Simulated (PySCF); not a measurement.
Predicted microwave data (CAM-B3LYP/def2-SVPD in PySCF (dipole) on a GFN2-xTB geometry, gas phase) for one isomer of C6H8S2:

* Rotational constants: A = 2159, B = 991.2, C = 858.6 MHz
* Dipole components: |μa| = 0.86 D, |μb| = 0.30 D, |μc| = 1.91 D
* Inertial defect: -155.29 u·Å²
* κ: -0.80

Problem. Which candidate fits, each taken in the one conformer that was computed?
A. `[CH3:1][C:2]#[C:3][CH:4]1[S:5][CH2:6][CH2:7][S:8]1` with C3–C4–S5–C6 77°, C4–S5–C6–C7 53°, S5–C6–C7–S8 -43°, C6–C7–S8–C4 11°
B. `[CH:1]#[C:2][CH:3]1[S:4][CH2:5][CH2:6][CH2:7][S:8]1` with C2–C3–S4–C5 62°, C3–S4–C5–C6 62°, S4–C5–C6–C7 -70°, C5–C6–C7–S8 70°

Solution. A. It is CC#CC1SCCS1, an asymmetric top, point group C1. The candidates at the same level (rigid rotor, commonest isotopes):

```tsv
SMILES	A (MHz)	B (MHz)	C (MHz)	μa (D)	μb (D)	μc (D)	Δ (u·Å²)	point group	rotor
CC#CC1SCCS1	2159	991.2	858.6	0.86	0.30	1.91	-155.29	C1	asymmetric top
C#CC1SCCCS1	1641	1546	1221	0.55	0.00	2.26	-220.86	Cs	asymmetric top
```

`C#CC1SCCCS1` has B 56 % too high. No structure here is proved a minimum.

Cost: of two timed runs behind this (TDDFT CAM-B3LYP/def2-SVPD; inputs of 16 atoms), the shorter took 1.7 min of wall time and the longer 2.6 min, on one thread of Arm Neoverse V1 (where recorded). Some hosts were shared with other jobs, which can slow a run.
